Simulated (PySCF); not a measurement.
Isomers of C5H15NSi2, mass 145.074 u with the commonest isotopes. The calculation used PBE0-D3(BJ)/def2-SVP geometry optimisation, gas phase in PySCF. One conformer each, none proved a minimum here; rigid rotors.

Task: Order these by rotational constant A, largest first.
A. `[CH3:1][N:2]([CH3:3])[C@H:4]1[CH2:5][CH2:6][SiH2:7][SiH2:8]1` with C1–N2–C4–C5 75°, N2–C4–C5–C6 -176°, C4–C5–C6–Si7 -53°, C5–C6–Si7–Si8 27°, C6–Si7–Si8–C4 0°
B. `[CH3:1][CH:2]([CH3:3])[N:4]1[SiH2:5][CH2:6][CH2:7][SiH2:8]1` with C1–C2–N4–Si5 95°, C2–N4–Si5–C6 175°, N4–Si5–C6–C7 30°, Si5–C6–C7–Si8 -37°, C6–C7–Si8–N4 30°
C. `[CH3:1][CH:2]([CH3:3])[Si@@H:4]1[CH2:5][CH2:6][SiH2:7][NH:8]1` with C1–C2–Si4–C5 -67°, C2–Si4–C5–C6 -147°, Si4–C5–C6–Si7 36°, C5–C6–Si7–N8 -28°, C6–Si7–N8–Si4 10°
D. `[CH3:1]/[CH:2]=[CH:3]\[CH2:4][SiH2:5][SiH2:6][NH:7][CH3:8]` with C2–C3–C4–Si5 -98°, C3–C4–Si5–Si6 64°, C4–Si5–Si6–N7 179°, Si5–Si6–N7–C8 -53°
E. `[CH3:1][N:2]([SiH2:3][SiH3:4])[CH:5]1[CH2:6][CH2:7][CH2:8]1` with C1–N2–Si3–Si4 -19°, C1–N2–C5–C6 -72°, N2–C5–C6–C7 -146°, C5–C6–C7–C8 21°, C6–C7–C8–C5 -21°, N2–C5–C8–C7 146°

Result: E (3238 MHz), C (2633 MHz), A (2506 MHz), D (2322 MHz), B (2193 MHz).

Task: Order these by dipole moment, smallest first.
A. `[CH3:1][CH:2]([CH3:3])[N:4]1[SiH2:5][CH2:6][CH2:7][SiH2:8]1` with C1–C2–N4–Si5 95°, C2–N4–Si5–C6 175°, N4–Si5–C6–C7 30°, Si5–C6–C7–Si8 -37°, C6–C7–Si8–N4 30°
B. `[CH3:1][N:2]([CH3:3])[C@H:4]1[CH2:5][CH2:6][SiH2:7][SiH2:8]1` with C1–N2–C4–C5 75°, N2–C4–C5–C6 -176°, C4–C5–C6–Si7 -53°, C5–C6–Si7–Si8 27°, C6–Si7–Si8–C4 0°
C. `[CH3:1]/[CH:2]=[CH:3]\[CH2:4][SiH2:5][SiH2:6][NH:7][CH3:8]` with C2–C3–C4–Si5 -98°, C3–C4–Si5–Si6 64°, C4–Si5–Si6–N7 179°, Si5–Si6–N7–C8 -53°
D. `[CH3:1][CH:2]([CH3:3])[Si@@H:4]1[CH2:5][CH2:6][SiH2:7][NH:8]1` with C1–C2–Si4–C5 -67°, C2–Si4–C5–C6 -147°, Si4–C5–C6–Si7 36°, C5–C6–Si7–N8 -28°, C6–Si7–N8–Si4 10°

Result: A (0.02 D), D (0.68 D), C (0.88 D), B (1.42 D).

Task: Order these by out-of-plane moment Σ m c² = (Ia + Ib − Ic)/2, largest first.
A. `[CH3:1][N:2]([CH3:3])[C@H:4]1[CH2:5][CH2:6][SiH2:7][SiH2:8]1` with C1–N2–C4–C5 75°, N2–C4–C5–C6 -176°, C4–C5–C6–Si7 -53°, C5–C6–Si7–Si8 27°, C6–Si7–Si8–C4 0°
B. `[CH3:1][CH:2]([CH3:3])[N:4]1[SiH2:5][CH2:6][CH2:7][SiH2:8]1` with C1–C2–N4–Si5 95°, C2–N4–Si5–C6 175°, N4–Si5–C6–C7 30°, Si5–C6–C7–Si8 -37°, C6–C7–Si8–N4 30°
C. `[CH3:1][CH:2]([CH3:3])[Si@@H:4]1[CH2:5][CH2:6][SiH2:7][NH:8]1` with C1–C2–Si4–C5 -67°, C2–Si4–C5–C6 -147°, Si4–C5–C6–Si7 36°, C5–C6–Si7–N8 -28°, C6–Si7–N8–Si4 10°
D. `[CH3:1]/[CH:2]=[CH:3]\[CH2:4][SiH2:5][SiH2:6][NH:7][CH3:8]` with C2–C3–C4–Si5 -98°, C3–C4–Si5–Si6 64°, C4–Si5–Si6–N7 179°, Si5–Si6–N7–C8 -53°
E. `[CH3:1][N:2]([SiH2:3][SiH3:4])[CH:5]1[CH2:6][CH2:7][CH2:8]1` with C1–N2–Si3–Si4 -19°, C1–N2–C5–C6 -72°, N2–C5–C6–C7 -146°, C5–C6–C7–C8 21°, C6–C7–C8–C5 -21°, N2–C5–C8–C7 146°
F. `[CH3:1]/[CH:2]=[CH:3]/[CH2:4][SiH2:5][SiH2:6][NH:7][CH3:8]` with C2–C3–C4–Si5 -102°, C3–C4–Si5–Si6 53°, C4–Si5–Si6–N7 167°, Si5–Si6–N7–C8 -54°

Result: C (66.79 u·Å²), B (60.91 u·Å²), A (54.66 u·Å²), D (35.00 u·Å²), E (32.67 u·Å²), F (26.98 u·Å²).

```csv
SMILES,point group,Ia (u·Å²),Ib (u·Å²),Ic (u·Å²),κ,μa (D),μb (D),μc (D)
CC(C)N1[SiH2]CC[SiH2]1,C1,230.47,474.95,583.59,-0.70,0.00,0.01,0.02
CC(C)[Si@@H]1CC[SiH2]N1,C1,191.96,579.75,638.14,-0.91,0.65,0.20,0.03
C/C=C/C[SiH2][SiH2]NC,C1,229.29,765.69,941.03,-0.85,0.47,0.56,0.29
C/C=C\C[SiH2][SiH2]NC,C1,217.62,735.53,883.14,-0.87,0.69,0.52,0.19
CN(C)[C@H]1CC[SiH2][SiH2]1,C1,201.68,568.10,660.45,-0.86,0.71,1.22,0.08
CN([SiH2][SiH3])C1CCC1,C1,156.08,733.82,824.57,-0.94,1.07,0.74,0.08
```

Cost: 6 timed runs behind this (PBE0-D3(BJ)/def2-SVP geometry optimisation; inputs of 23 atoms) took 96 s to 6.8 min of wall time each (median 4.8 min), on one thread of various AMD EPYC, Arm Neoverse and Intel Xeon processors. The hosts were shared, so the times are rough.
